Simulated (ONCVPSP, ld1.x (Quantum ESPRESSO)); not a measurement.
Hardness and transferability of assorted potentials

Generated with ld1.x 7.5 (TM, RRKJ, ultrasoft, PAW), atompaw 4.2 or ONCVPSP 4.0.1. The cutoff is in Ry: for ld1.x and atompaw files where the sum of valence levels is converged to 10 mRy in a Bessel basis, for ONCV files where the hardest occupied wave has 1 mHa per electron of residual kinetic energy. The error is the largest all-electron minus pseudo excitation energy over each file’s own test configurations (ionisations up to +4, promotions, holes and added fractions of an electron), all of which were solved. The labels leave out finer settings (local radius, basis sizes, second energies), which also bear on the numbers. Spin-polarised tests are not counted. The rows are a selection from randomly drawn settings: files with unsolved tests, undetermined cutoffs or missed reference levels are left out.

A true bound ghost makes a file unfit for plane-wave use even where its test errors are small: the radial tests pick states by their node count and pass the ghost by.

```tsv
element	potential	cutoff (Ry)	largest error (meV)	bound ghosts
Al	ONCV, BLYP, scalar-relativistic, rc 2.05/1.34 (sp), local smoothed, core correction yes, reference 3s1, qcut 3.1/5.7, projectors 2/2	19	-30	p
Ti	ONCV, revPBE, scalar-relativistic, rc 2.95/3.15/2.05 (spd), local smoothed, core correction yes, reference 3d2 4s2, qcut 2.6/3/7.6, projectors 2/1/2	44	+405	none
Rh	ONCV, PBE, scalar-relativistic, rc 1.50/1.10/1.10 (spd), local d, core correction yes, reference 4s2 4p6 4d8 5s1, qcut 7.3/9/9.5, projectors 2/2/0	78	-89	none
Tb	TM, LDA (PZ), scalar-relativistic, rc 2.40/3.35/2.25 (spd), local s, core correction yes, reference 5d1 6s1 6p1	15	-66	none
Re	ONCV, PBEsol, fully relativistic, rc 1.75/1.15/2.05 (spd), local smoothed, core correction yes, reference 5s2 5p6 5d5 6s1, qcut 8.5/6.7/6.9, projectors 2/2/2	263	-15	s
Pb	ONCV, PBE, scalar-relativistic, rc 1.35/1.75/1.60 (spd), local smoothed, core correction yes, reference 5s2 5p6 5d10 6s2 6p1, qcut 10.1/7.4/11.3, projectors 3/2/2	73	-28	none
```

Q: Fill in the row for Si: ONCV, PBE, scalar-relativistic, rc 1.90/2.10 (sp), local smoothed, core correction yes, reference 3s1.75 3p2.25, qcut 2.7/3.1, projectors 2/2.

A: cutoff 50 Ry, largest error -8.8 meV, bound ghosts: none.

Q: Fill in the row for Ta: TM semilocal, PBE, scalar-relativistic, rc 2.15/3.05/2.50/2.85 (spdf), local f, core correction yes, reference 5d3 6s1 6p0.

A: cutoff 25 Ry, largest error -186 meV, bound ghosts: none.

Q: Fill in the row for Am: ONCV, PBEsol, scalar-relativistic, rc 2.60/2.75/3.55/1.15 (spdf), local smoothed, core correction yes, reference 5f6.5 6s2 6p6 6d0.5 7s2, qcut 5.1/3.9/4.8/10.4, projectors 2/2/2/2.

A: cutoff 157 Ry, largest error -30 meV, bound ghosts: s, p.

Run times: 9 timed runs behind this took 2.6 to 6.6 s of wall time each (median 4.9 s), on one thread (processor not recorded).
